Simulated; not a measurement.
Values are calculated unless marked as measured or tabulated.
Ts, configuration [Rn] 5f14 6d10 7s2 7p5 (a chosen configuration; the ground configuration is not known).

Code: a radial shooting solver on a logarithmic mesh with Libxc functionals. Model: Dirac Kohn-Sham, PBE, spin-unpolarised, spherical densities, finite nucleus; open shells fill j = l - 1/2 first; Fermi nuclear charge, rms radius 6.13 fm (estimated from 0.836 A^(1/3) + 0.57 fm).

Energy parts (hartree):
| part | energy |
|---|---|
| total | -53526.7345 |
| kinetic | 80796.8202 |
| electron-nucleus | -152272.3024 |
| Hartree | 18719.8510 |
| exchange-correlation | -771.1033 |

Orbitals (lengths in bohr, moments of r in powers of bohr; <r^-3> diverges for s and p1/2; r(max) is where P^2 peaks):
1s1/2: occ. 2; eigenvalue (hartree) -7945.202; <1/r> 209.5; r(max) 0.004635; <r^4> 4.665e-08
2s1/2: occ. 2; eigenvalue (hartree) -1651.506; <1/r> 57.21; r(max) 0.03164; <r^4> 5.387e-06
2p1/2: occ. 2; eigenvalue (hartree) -1618.140; <1/r> 58.86; r(max) 0.01977; <r^4> 2.684e-06
2p3/2: occ. 4; eigenvalue (hartree) -1102.680; <1/r> 30.32; r(max) 0.03280; <r^-3> 88080; <r^4> 9.592e-06
3s1/2: occ. 2; eigenvalue (hartree) -447.4834; <1/r> 19.72; r(max) 0.09198; <r^4> 0.0001971
3p1/2: occ. 2; eigenvalue (hartree) -429.3462; <1/r> 20.00; r(max) 0.08294; <r^4> 0.0001551
3p3/2: occ. 4; eigenvalue (hartree) -303.7270; <1/r> 12.43; r(max) 0.1080; <r^-3> 24490; <r^4> 0.0003868
3d3/2: occ. 4; eigenvalue (hartree) -273.5565; <1/r> 12.33; r(max) 0.08127; <r^-3> 4451; <r^4> 0.0002301
3d5/2: occ. 6; eigenvalue (hartree) -253.4273; <1/r> 11.33; r(max) 0.08720; <r^-3> 2836; <r^4> 0.0002867
4s1/2: occ. 2; eigenvalue (hartree) -131.0315; <1/r> 8.308; r(max) 0.2042; <r^4> 0.003684
4p1/2: occ. 2; eigenvalue (hartree) -121.7202; <1/r> 8.304; r(max) 0.1979; <r^4> 0.003475
4p3/2: occ. 4; eigenvalue (hartree) -85.39247; <1/r> 5.746; r(max) 0.2432; <r^-3> 7337; <r^4> 0.007554
4d3/2: occ. 4; eigenvalue (hartree) -70.55896; <1/r> 5.579; r(max) 0.2292; <r^-3> 1316; <r^4> 0.007029
4d5/2: occ. 6; eigenvalue (hartree) -65.00817; <1/r> 5.218; r(max) 0.2404; <r^-3> 805.4; <r^4> 0.008393
4f5/2: occ. 6; eigenvalue (hartree) -45.61613; <1/r> 5.011; r(max) 0.1952; <r^-3> 222.3; <r^4> 0.006616
4f7/2: occ. 8; eigenvalue (hartree) -43.95934; <1/r> 4.877; r(max) 0.1999; <r^-3> 199.3; <r^4> 0.007181
5s1/2: occ. 2; eigenvalue (hartree) -35.79385; <1/r> 3.841; r(max) 0.4048; <r^4> 0.05160
5p1/2: occ. 2; eigenvalue (hartree) -31.46659; <1/r> 3.762; r(max) 0.4062; <r^4> 0.05491
5p3/2: occ. 4; eigenvalue (hartree) -20.72610; <1/r> 2.774; r(max) 0.4896; <r^-3> 2166; <r^4> 0.1167
5d3/2: occ. 4; eigenvalue (hartree) -14.33321; <1/r> 2.577; r(max) 0.5022; <r^-3> 356.8; <r^4> 0.1475
5d5/2: occ. 6; eigenvalue (hartree) -12.86685; <1/r> 2.428; r(max) 0.5246; <r^-3> 213.7; <r^4> 0.1768
5f5/2: occ. 6; eigenvalue (hartree) -5.21313; <1/r> 2.092; r(max) 0.5516; <r^-3> 46.51; <r^4> 0.3147
5f7/2: occ. 8; eigenvalue (hartree) -4.87706; <1/r> 2.037; r(max) 0.5631; <r^-3> 41.04; <r^4> 0.3455
6s1/2: occ. 2; eigenvalue (hartree) -7.43608; <1/r> 1.750; r(max) 0.7867; <r^4> 0.7946
6p1/2: occ. 2; eigenvalue (hartree) -5.75767; <1/r> 1.650; r(max) 0.8168; <r^4> 0.9936
6p3/2: occ. 4; eigenvalue (hartree) -3.24728; <1/r> 1.229; r(max) 1.003; <r^-3> 477.4; <r^4> 2.427
6d3/2: occ. 4; eigenvalue (hartree) -1.23111; <1/r> 0.9981; r(max) 1.149; <r^-3> 57.58; <r^4> 5.875
6d5/2: occ. 6; eigenvalue (hartree) -1.00231; <1/r> 0.9287; r(max) 1.214; <r^-3> 32.63; <r^4> 7.758
7s1/2: occ. 2; eigenvalue (hartree) -0.86358; <1/r> 0.6967; r(max) 1.687; <r^4> 23.63
7p1/2: occ. 2; eigenvalue (hartree) -0.44592; <1/r> 0.5879; r(max) 1.896; <r^4> 49.06
7p3/2: occ. 3; eigenvalue (hartree) -0.16726; <1/r> 0.3962; r(max) 2.590; <r^-3> 42.13; <r^4> 232.0

The highest occupied level is 7p3/2 at -4.551 eV. The electron density at the nucleus is 5.551e+07 e/bohr^3. Summed over all electrons, <r^2> = 97.81 bohr^2, which gives a Langevin (diamagnetic) susceptibility term of -77.5 x 10^-6 cm^3/mol. The density falls to 0.001 e/bohr^3 at r = 4.88 bohr.

Time and hardware: the run behind this took 0.28 s of wall time on one thread (processor not recorded).
